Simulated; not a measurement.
Reactions of CH₈BNO₂Si (`COB(N)O[SiH3]`).

Gas-phase electronic energies from the program, PBE0-D4/def2-TZVP geometries. CBS: MP2 limit from def2 TZ/QZ plus the TZ coupled-cluster correction, frozen cores. Functionals use def2-TZVPP. def2 core potentials past Kr. For Br, Ge, In outer-core shells are correlated without core-valence functions, which leaves a few kJ/mol of doubt a bond. Scalar relativity is left out up to krypton. One conformer a species, not always the lowest.

```tsv
reaction	MP2/CBS(def2) (kJ/mol)	B2PLYP (kJ/mol)	CCSD(T)/CBS(def2) (kJ/mol)
`COB(N)O[SiH3]` + `COB(O)O` → `COB(N)O` + `COB(O)O[SiH3]`	13	13	12
`COB(N)O[SiH3]` + `CC[SiH](O)F` → `O[SiH](F)C[SiH3]` + `COB(N)OC`	136	132	131
`COB(N)O[SiH3]` + `[OH][GeH]([F])[F]` → `NB(O)O[SiH3]` + `C[O][GeH]([F])[F]`	2	3	2
`COB(N)O[SiH3]` + `NBOCF` → `CNBOCF` + `NB(O)O[SiH3]`	-18	-12	-16
`COB(N)O[SiH3]` + `OB(O)CF` → `COB(O)O[SiH3]` + `NB(O)CF`	-15	-15	-16
`COB(N)O[SiH3]` + `[CH3][Zn][Br]` → `NB(Br)O[SiH3]` + `C[O][Zn][CH3]`	147	153	154
`COB(N)O[SiH3]` + `C[SiH](N)CS` → `COB(S)O[SiH3]` + `C[SiH](N)CN`	76	72	74
`COB(N)O[SiH3]` + `CN(C)C` → `CN(C)[SiH3]` + `COB(N)OC`	90	85	87
`COB(N)O[SiH3]` + `[OH][In]([Cl])[O][SiH3]` → `[SiH3][O][In]([Cl])[O][SiH3]` + `COB(N)O`	-12	-11	-12
`COB(N)O[SiH3]` + `[CH3][Al]([OH])[OH]` → `[CH3][Al]([OH])[O][SiH3]` + `COB(N)O`	-22	-24	-22
```

Largest T1 diagnostic: 0.015, for `[OH][In]([Cl])[O][SiH3]`.

Wall times of runs on species here: PBE0-D4/def2-TZVP vibrational analysis (16 runs), 59 s to 4.5 min each. They ran on 2 to 8 threads of various AMD EPYC, Arm Neoverse and Intel Xeon processors (where recorded), plus one NVIDIA H100 GPU for one of the runs. Some shared hosts and GPUs; development build.
